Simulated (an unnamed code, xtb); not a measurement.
# Two isomers of C3H7BS

Structure a is `B[C@@H]1C[C@@H]1S`, a singlet and structure b is `B[C@@H]1C[C@H]1S`, a singlet. Both are isolated molecules in the gas phase, relaxed with PBE-D3(BJ)/def2-SVP; the shapes shown needn't be the lowest conformers.

a (Å):

```xyz
12

C    -0.0033   -0.7207    0.2681
C     1.3291    0.0750    0.4299
C     1.3042   -1.1694   -0.3881
B    -1.0746    0.1604   -0.3863
S     1.6432   -1.0083   -2.1514
H    -2.1135    0.3914    0.2066
H    -0.8676    0.6856   -1.4632
H    -0.2605   -1.3095    1.1649
H     1.7988    0.0596    1.4254
H     1.4115    1.0347   -0.1055
H     1.7552   -2.0620    0.0772
H     0.7894   -1.9878   -2.5656
```

b (Å):

```yaml
atoms:
  - { symbol: C, position_ang: [0.2730, 0.0026, -0.7100] }
  - { symbol: C, position_ang: [1.1901, -0.0830, 0.5186] }
  - { symbol: C, position_ang: [0.3256, -1.2505, 0.2352] }
  - { symbol: B, position_ang: [0.7726, -0.3043, -2.1230] }
  - { symbol: S, position_ang: [-1.0925, -1.7444, 1.2229] }
  - { symbol: H, position_ang: [1.8082, -0.9381, -2.2570] }
  - { symbol: H, position_ang: [0.1407, 0.0185, -3.1121] }
  - { symbol: H, position_ang: [-0.6411, 0.6010, -0.5602] }
  - { symbol: H, position_ang: [0.9208, 0.5575, 1.3735] }
  - { symbol: H, position_ang: [2.2737, -0.1774, 0.3440] }
  - { symbol: H, position_ang: [0.8056, -2.1524, -0.1780] }
  - { symbol: H, position_ang: [-1.3081, -0.5267, 1.7964] }
```

Energies in hartree; the thermal terms are from PBE-D3(BJ)/def2-SVP harmonic frequencies (ideal gas, rigid rotor, one conformer each, 298.15 K, 1 atm) and include the zero-point energy:

```
                              a           b
E, CCSD(T)/def2-SVP  −540.322928  −540.321555
    E, MP2/def2-SVP  −540.240598  −540.239129
  E, MP2/def2-TZVPP  −540.683213  −540.682470
  zero-point energy     0.088735     0.088629
       H(298 K) − E     0.096205     0.096161
       G(298 K) − E     0.058872     0.058558
```

Problem. Correct the CCSD(T) difference for the basis set by the MP2 change, then work out ΔE, ΔE₀, ΔH and ΔG for a → b in kJ/mol (1 Eh = 2625.50 kJ/mol) and the equilibrium ratio [b]/[a].

Solution. 1. Differences b − a: CCSD(T) +0.001373, MP2 in the small set +0.001469, MP2 in the large set +0.000743 Eh.
2. ΔE = +0.001373 + (+0.000743 − (+0.001469)) = +0.000647 Eh = +1.70 kJ/mol.
3. ΔE₀ = ΔE + ΔZPE = +0.000647 + (−0.000106) Eh = +1.42 kJ/mol.
4. ΔH = ΔE + (−0.000044) Eh = +1.58 kJ/mol.
5. ΔG = ΔE + (−0.000314) Eh = +0.87 kJ/mol, so ΔS = (ΔH − ΔG)/T = +2.4 J/(mol K).
6. kT = 0.9442 mEh, so K = [b]/[a] = exp(−ΔG/kT) = exp(−0.35) ≈ 0.7.

The two are too close for this level to say which is favoured. An error of 4 kJ/mol in ΔG would change K by a factor of 5. Mirror images and further conformers aren't counted.

As drawn, both hold the same kinds of bond in the same numbers.

Other levels gave ΔE = −6.3 (GFN2-xTB); −4.7 (HF/STO-3G, GFN2-xTB geometries); +0.9 (r2SCAN-D4/def2-SVP, GFN2-xTB geometries); +0.7 (PBE-D3(BJ)/def2-SVP); +3.9 (HF/def2-SVP); +3.9 (MP2/def2-SVP); +3.6 (CCSD(T)/def2-SVP) kJ/mol. The correlated steps freeze 9 core orbitals. Programs: unnamed code, xtb 6.7.1.

Wall times with 12 atoms in the input: unnamed code (12 runs), 0.74 s to 3.2 min each. They ran on 2 threads of Intel Xeon at 2.5 GHz (Skylake/Cascade Lake). The times give a sense of scale. The hosts were shared with other jobs. The unnamed code was a development build.
